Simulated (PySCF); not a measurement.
## 19F chemical shifts

One conformer, no relativistic terms, one averaged value for each set of equivalent atoms, in vacuum. Structure optimised with GFN2-xTB; GIAO PBE0/pcSseg-1 shieldings; PySCF 2.14.

Shieldings were converted by a linear fit to measured shifts: 19F: δ = 146.13 − 0.903σ +14.6 on sp3 carbon (rms 6.0 ppm, 223 shifts, 7.0 ppm with the 5 outliers that the fit left out vs CFCl3, solution or neat liquid). A few per cent of atoms miss by over 2 rms, more outside the fitted compound classes.

Problem. Give the 19F shifts of `F[C@]12C=C[C@H]1C=C2`, `FC(F)C(F)(F)[Si@@H]1C[SiH2][SiH2]1`.

Solution. 
| compound | environment | δ (ppm) |
| --- | --- | --- |
| F[C@]12C=C[C@H]1C=C2 | fluorine on an sp3 carbon | -177.6 |
| [F:1][CH:2]([F:3])[C:4]([F:5])([F:6])[Si@@H:7]1[CH2:8][SiH2:9][SiH2:10]1 | F3: fluorine of a CF2 group | -121.7 |
| [F:1][CH:2]([F:3])[C:4]([F:5])([F:6])[Si@@H:7]1[CH2:8][SiH2:9][SiH2:10]1 | F6: fluorine of a CF2 group | -122.0 |
| [F:1][CH:2]([F:3])[C:4]([F:5])([F:6])[Si@@H:7]1[CH2:8][SiH2:9][SiH2:10]1 | F5: fluorine of a CF2 group | -122.3 |
| [F:1][CH:2]([F:3])[C:4]([F:5])([F:6])[Si@@H:7]1[CH2:8][SiH2:9][SiH2:10]1 | F1: fluorine of a CF2 group | -125.9 |

Problem. Order these by 19F shift, lowest first.
A. C[C@@]1(F)CC[SiH2][C@H](C#N)C1
B. F[C@]12C=C[C@H]1C=C2
C. C#CCC1=C[C@@H]1F
D. C#CC1=C[C@@H]1CF

Solution. D (-215.8 ppm, fluorine on an sp3 carbon), B (-177.6 ppm, fluorine on an sp3 carbon), C (-152.2 ppm, fluorine on an sp3 carbon), A (-136.4 ppm, fluorine on an sp3 carbon).

Timing: 6 timed runs behind this (PBE0/pcSseg-1 NMR shielding; inputs of 12 to 22 atoms) took 11 s to 1.8 min of wall time each (median 63 s), on one thread of various Arm Neoverse and Intel Xeon processors (where recorded). Some hosts were shared with other jobs, which can slow a run.
